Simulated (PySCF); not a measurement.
These compounds are isomers of formula C$_{8}$H$_{12}$F$_{2}$.

A. SMILES C=C(CC)/C(C)=C\C(F)F
B. `F[C@@H]1C[C@@H]2CCCC[C@@]21F`
C. `C=C(C)[C@@H](C)[C@H]1[C@H](F)[C@@H]1F`
D. SMILES C=C1CCCC[C@@H]1C(F)F

Spectrum 1. ¹H NMR (300 MHz, computed): δ 6.09 (m, 1H), 5.24 (m, 1H), 5.07 (m, 1H), 2.34 (m, 1H), 2.24 (m, 1H), 2.12 (m, 1H), 2.05 (m, 1H), 1.89 (m, 1H), 1.87 (m, 1H), 1.41 (m, 1H), 1.28 (m, 1H), 0.96 (m, 1H). ¹³C{¹H} NMR (computed): δ 155.0 (C), 125.0 (CH), 113.1 (CH2), 51.8 (CH), 41.7 (CH2), 33.6 (CH2), 33.3 (CH2), 29.7 (CH2).

Spectrum 2. ¹H NMR (300 MHz, computed): δ 5.10 (m, 1H), 4.95 (m, 1H), 4.10 (m, 1H), 4.06 (m, 1H), 1.99 (s, 3H), 1.41 (m, 1H), 1.32 (m, 3H), 1.23 (m, 1H). ¹³C{¹H} NMR (computed): δ 158.0 (C), 117.8 (CH2), 79.8 (CH), 76.3 (CH), 46.7 (CH), 31.4 (CH), 22.0 (CH3), 19.9 (CH3).

Spectrum 3. ¹H NMR (300 MHz, computed): δ 5.07 (m, 1H), 2.14 (m, 1H), 2.09 (m, 1H), 2.03 (m, 1H), 2.00 (m, 1H), 1.67 (m, 1H), 1.65 (m, 1H), 1.62 (m, 1H), 1.53 (m, 1H), 1.37 (m, 1H), 1.32 (m, 1H), 1.13 (m, 1H). ¹³C{¹H} NMR (computed): δ 98.0 (C), 93.5 (CH), 32.4 (CH), 29.9 (CH2), 26.6 (CH2), 25.4 (CH2), 23.7 (CH2), 23.7 (CH2).

Spectrum 4. ¹H NMR (300 MHz, computed): δ 6.50 (m, 1H), 5.77 (m, 1H), 5.54 (m, 1H), 5.49 (m, 1H), 2.12 (q, 2H), 2.09 (s, 3H), 1.24 (t, 3H). ¹³C{¹H} NMR (computed): δ 158.8 (C), 158.7 (C), 128.9 (CH), 125.2 (CH2), 119.9 (CH), 31.9 (CH2), 25.4 (CH3), 21.3 (CH3).

Theory: geometry: GFN2-xTB, PBE0/pcSseg-1 with gauge-including orbitals, in PySCF 2.14 (isolated molecule, relativity neglected, rapidly exchanging positions averaged, single conformer).

δ = σ(ref) − σ, references computed at the same level: ¹H and ¹³C against TMS. Splittings of carbon signals by F and P are missing where no couplings were computed. Where no couplings were computed, multiplicities follow the n + 1 count of equivalent neighbours, and m marks all less simple cases (inequivalent or close neighbours, rings, F or P nearby). Shifts are as computed. Against solution values, carbons near 30 ppm lie about +3 ppm off and those near 130 ppm about +5 ppm. Of 1211 compounds with measured shifts, 218 miss one by over three times the rms of a fit or turn the order of signals round; such compounds aren't used in these exercises.

**Question.** Which spectrum belongs to which compound?

**Answer.** 1–D, 2–C, 3–B, 4–A.

- Spectrum 1 (D): 8 ¹³C signals; δC 155.0 is a fully substituted alkene carbon; δC 125.0 is an sp3 CH bonded to 2 F.
- Spectrum 2 (C): 8 ¹³C signals; δC 158.0 is a fully substituted alkene carbon; δC 117.8 is a terminal =CH2 carbon.
- Spectrum 3 (B): 8 ¹³C signals; δC 98.0 is a fully substituted sp3 carbon bonded to F; δC 93.5 is an sp3 CH bonded to F.
- Spectrum 4 (A): 8 ¹³C signals; δC 158.8 is a fully substituted alkene carbon; δC 158.7 is a fully substituted alkene carbon.

Run times: 4 timed runs behind this (PBE0/pcSseg-1 NMR shielding; inputs of 22 atoms) needed 46 s to 1.7 min of wall time each, on one thread of Arm Neoverse N1 (where recorded). Some hosts were shared, so the times are rough.
